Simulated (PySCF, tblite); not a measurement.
Compound: C5H14SSi.
Z-matrix (Å and degrees, GFN2-xTB geometry), rows numbered from 1:
```
C 
C   1  1.5232
C   2  1.5234  1  112.68
C   3  1.5205  2  113.12  1  -175.09
Si  4  1.9056  3  114.30  2    73.51
S   3  1.8457  2  111.58  1    58.91
C   6  1.8157  3  102.79  2    63.82
H   1  1.0876  2  110.52  3   -57.29
H   1  1.0874  2  110.50  3  -177.66
H   1  1.0876  2  110.34  3    62.27
H   2  1.0931  1  109.83  3   122.40
H   2  1.0928  1  109.44  3  -120.17
H   3  1.0940  2  109.38  1   -52.17
H   4  1.0927  3  109.35  2   -49.94
H   4  1.0929  3  108.36  2  -165.92
H   5  1.4628  4  107.88  3   171.83
H   5  1.4648  4  110.81  3   -69.06
H   5  1.4629  4  108.96  3    51.82
H   7  1.0858  6  110.09  3    59.45
H   7  1.0860  6  110.27  3   -63.39
H   7  1.0850  6  105.85  3   178.04
```

Method used: PBE0/pcSseg-1 in PySCF (dipole) on a GFN2-xTB geometry, gas phase.

Masses are those of the commonest isotopes; rigid-rotor values at the optimised geometry. The values belong to one conformer with, in the numbering `[CH3:1][CH2:2][C@H:3]([CH2:4][SiH3:5])[S:6][CH3:7]`, C1–C2–C3–C4 -175°, C2–C3–C4–Si5 74°, C2–C3–S6–C7 64°.

What are A, B and C (cm⁻¹)?

Ia = 224.85, Ib = 495.94, Ic = 625.90 u·Å²; 505379 MHz·u·Å²/I gives 2248, 1019 and 807.4 MHz, that is A = 0.07497, B = 0.03399, C = 0.02693 cm⁻¹.

Classify the top.

An asymmetric top: κ = (2 × 1019 − 2248 − 807.4)/(2248 − 807.4) = -0.71.

What does the inertial defect say?

Not planar: Δ = Ic − Ia − Ib = -94.90 u·Å². For a rigid frame Δ = −2 Σ m c², so Σ m c² = 47.45 u·Å² lies off the ab plane: 16.30 from hydrogen and 31.15 from heavier atoms. The atom farthest from that plane is 1.66 Å away.

Give the other two planar moments, Paa and Pbb, and the rms extents of the mass along the axes.

Paa = Σ m a² = (Ib + Ic − Ia)/2 = 448.49 and Pbb = Σ m b² = (Ia + Ic − Ib)/2 = 177.40 u·Å². With the mass M = 134.06 u, the rms extents √(P/M) along a, b and c are 1.83, 1.15, 0.59 Å.

List the rotational levels J(Ka,Kc) to J = 4 (MHz).

Above 0(0,0):
J = 1: 1(0,1) 1826, 1(1,1) 3055, 1(1,0) 3267
J = 2: 2(0,2) 5454, 2(1,2) 6496, 2(1,1) 7131, 2(2,1) 10817, 2(2,0) 10842
J = 3: 3(0,3) 10836, 3(1,3) 11644, 3(1,2) 12911, 3(2,2) 16296, 3(2,1) 16419, 3(3,1) 22983, 3(3,0) 22985
J = 4: 4(0,4) 17910, 4(1,4) 18481, 4(1,3) 20584, 4(2,3) 23583, 4(2,2) 23937, 4(3,2) 30334, 4(3,1) 30347, 4(4,1) 39634, 4(4,0) 39634

Which lines would a microwave search look for?

The dipole components are |μa| = 0.37 D, |μb| = 0.12 D, |μc| = 1.51 D. Intensities carry the squares of the components, which stand as 0.06 : 0.01 : 1.00 (a : b : c). Some lines, for components of 0.1 D or more:

```csv
type,branch,"J(Ka,Kc)",MHz,lower level (cm⁻¹)
c,Q,"2(1,2) ← 2(0,2)",1042,0.182
b,Q,"1(1,0) ← 1(0,1)",1440,0.061
a,R,"1(0,1) ← 0(0,0)",1826,0.000
b,R,"1(1,1) ← 0(0,0)",3055,0.000
c,Q,"2(2,1) ← 2(1,1)",3686,0.238
a,R,"2(1,1) ← 1(1,0)",3865,0.109
b,R,"2(1,2) ← 1(0,1)",4670,0.061
c,R,"2(1,1) ← 1(0,1)",5305,0.061
b,R,"2(2,1) ← 1(1,0)",7550,0.109
c,R,"2(2,0) ← 1(1,0)",7575,0.109
c,R,"2(2,1) ← 1(1,1)",7762,0.102
```

Estimate the classical rotational partition function at 100 K, 298.15 K and 500 K.

Point group C1, symmetry number σ = 1; q = (√π/σ)·√((kT/h)³/(ABC)), k/h = 20836.6 MHz/K: 124000 at 100 K, 638000 at 298.15 K, 1390000 at 500 K.

Its GFN2-xTB frequencies are all real (lowest 35 cm⁻¹). These are rigid-rotor constants of the computed structure; measured ground-state constants (B0) also hold zero-point vibration. A rigid rotor knows nothing of internal rotation, which can split or shift real lines.

On one thread, Arm Neoverse V2 (aarch64), no GPU, shared host with 32 logical CPUs at a one-minute load of 13, this took 29 s and 0.85 GiB of memory at its peak. This is the PBE0/pcSseg-1 job that gave the dipole, with the shieldings it also computed.
